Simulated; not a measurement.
Te, configuration [Kr] 4d10 5s2 5p4.

All-electron calculation, scalar-relativistic Kohn-Sham, MS2 meta-GGA, spin-unpolarised, spherical densities, finite nucleus; meta-GGA in the generalised Kohn-Sham scheme; Fermi nuclear charge, rms radius 4.7423 fm. Program: a radial shooting solver on a logarithmic mesh with Libxc functionals.

Energy parts (eV):
total: -184878.441
kinetic: 193704.212
electron-nucleus: -447220.102
Hartree: 73406.170
exchange-correlation: -4768.721

Orbitals (lengths in bohr, moments of r in powers of bohr; <r^-3> diverges for s and p1/2; r(90%) holds 90 % of the orbital's charge):
orbital,occ.,eigenvalue (eV),<r^4>,<r^2>,r(90%),<r^-3>
1s,2,-31660.35,2.869e-06,0.001047,0.0500,-
2s,2,-4862.085,0.0004914,0.01691,0.185,-
2p,6,-4359.543,0.0003558,0.01340,0.170,5391
3s,2,-972.6466,0.02119,0.1180,0.472,-
3p,6,-808.1562,0.02243,0.1186,0.480,1020
3d,10,-561.2829,0.01998,0.1044,0.466,140.3
4s,2,-167.3894,0.6413,0.6602,1.10,-
4p,6,-116.3221,0.8980,0.7668,1.20,190.8
4d,10,-42.0057,2.166,1.108,1.49,19.47
5s,2,-15.2143,40.18,5.072,3.11,-
5p,4,-6.0616,114.4,8.171,4.02,14.95

The highest occupied level is 5p at -6.062 eV. For comparison, the ionisation energy in NIST's Atomic Spectra Database is 9.010 eV (measured). In exact Kohn-Sham theory the highest level is minus the ionisation energy, but local and semilocal functionals leave it too shallow, through self-interaction and a potential that decays too fast; potentials with the right tail come closer. The density falls to 0.001 e/bohr^3 at r = 4.60 bohr. Summed over all electrons, <r^2> = 61.94 bohr^2, which gives a Langevin (diamagnetic) susceptibility term of -49.1 x 10^-6 cm^3/mol. The electron density at the nucleus is 2.349e+05 e/bohr^3 (large components only).

Beside tabulated values, note that spin-unpolarised runs miss the spin-polarisation part of the exchange energy of open shells.

The calculation behind this needed 0.1 s of wall time on one thread of Intel Xeon Platinum 8488C. The host was shared with other jobs, which can slow a run.
